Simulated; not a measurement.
Trial structure: C5H5 (intended: SMILES [CH]1C=CC=C1), flat, all ring bonds of one length.

```xyz
10

C      1.2126     0.0000     0.0000
C      0.3727     1.1559     0.0000
C     -0.9861     0.7144     0.0000
C     -0.9861    -0.7144     0.0000
C      0.3727    -1.1559     0.0000
H      2.3230     0.0000     0.0000
H      0.7071     2.1849     0.0000
H     -1.8614     1.3503     0.0000
H     -1.8614    -1.3503     0.0000
H      0.7071    -2.1849     0.0000
```
Charge 0, spin multiplicity 2.

Level of theory: B3LYP (VWN5)-D3(BJ)/def2-TZVP, unrestricted.

After 8 energy evaluations the energy has fallen by 21.39 kJ/mol and the intended bonds are there. The end point (C2v): first-order saddle, 62i cm⁻¹. The lowest imaginary mode moves mainly C1, C2, C5, H6, C4.
A push along the imaginary mode, followed by a new relaxation, changes the energy by only 0.00 kJ/mol: the same atoms are bonded, with the long and short ring bonds shifted round the ring. The end point (Cs): still one imaginary mode, at 52i cm⁻¹, which was not followed further, so it is not a confirmed minimum. The Jahn–Teller distortion of this radical moves round the ring almost freely (pseudorotation), and the geometry below is one point on that nearly flat path.

Final geometry:
Bond lengths (Å): C1–C2 1.357, C1–C5 1.474, C1–H6 1.079, C2–C3 1.455, C2–H7 1.079, C3–C4 1.410, C3–H8 1.081, C4–C5 1.382, C4–H9 1.078, C5–H10 1.080; angles (°): C2–C1–C5 107.9, C2–C1–H6 127.2, C5–C1–H6 125.0, C1–C2–C3 107.5, C1–C2–H7 127.2, C3–C2–H7 125.3, C2–C3–C4 108.9, C2–C3–H8 125.2, C4–C3–H8 125.9, C3–C4–C5 107.2, C3–C4–H9 126.1, C5–C4–H9 126.7, C1–C5–C4 108.6, C1–C5–H10 124.9, C4–C5–H10 126.5.

At the end point <S²> = 0.77. Bonds are judged by distance (1.2 times the sum of covalent radii, 1.32 for bridging hydrogen, 1.5 where pieces are held stiffly; atoms across a flat four-ring of two O, N, S or halogen bridges, and doubly bridged s-block atoms, are not joined).
